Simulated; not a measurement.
Isolated molecules relaxed with PBE0-D4/def2-TZVP; ΔE leaves out vibrations. CCSD(T)/CBS is the MP2 limit (def2-TZVPP, def2-QZVPP) plus CCSD(T) − MP2 in def2-TZVPP, frozen cores. DFT in def2-TZVPP. Elements past krypton have def2 core potentials. For Ge, Se, Sn outer-core shells are correlated without core-valence functions, which leaves a few kJ/mol of doubt a bond. Scalar relativity is left out up to krypton. One conformer a species, not always the lowest.

Consider the substitution at a C–Ge bond: `C[O][GeH]([CH3])[SeH]` + `[OH][SnH3]` → `C[O][SnH3]` + `C[O][GeH2][SeH]`.

```csv
level,ΔE (kcal/mol)
PBE,21.4
CCSD(T)/def2-TZVPP,23.4
SCS-MP2/def2-QZVPP,23.5
MP2/CBS(def2),25.7
```

(1) What does CCSD(T)/CBS give? (Estimate.)

Largest T1 diagnostic among the species: 0.014.

## Answers

(1) The program gave: +23.7 kcal/mol. The listed levels differ from it by -2.3, -0.3, -0.2, 2.0 kcal/mol.

In def2-TZVPP, CCSD(T) changes the Hartree–Fock value by +4.0 kcal/mol (the triples alone add +0.3 kcal/mol) and MP2 changes it by +5.9 kcal/mol. The D4 term adds +0.9 kcal/mol with B3LYP and +0.5 kcal/mol with PBE0; it sums over pairs of atoms, weighted by their polarisabilities, and B3LYP, whose exchange is more repulsive, gets the larger term.

B3LYP here is the variant with VWN-RPA as its local correlation; programs differ in this.

CCSD(T)/CBS has its own doubt, a few kJ/mol and more with outer-core shells, so smaller differences from it don't rank the levels.

Wall times of runs on species here (6 to 13 atoms): PBE0-D4/def2-TZVPP single point (4 runs), 0.8 to 15 s each on 2 to 4 threads, plus one NVIDIA H100 GPU for one of the runs; CCSD(T)/def2-QZVPP single point, 1.9 min on 4 threads. They ran on AMD EPYC 7R13 or Arm Neoverse V1 (where recorded). Some hosts and some GPUs were shared, and the program was a development build.
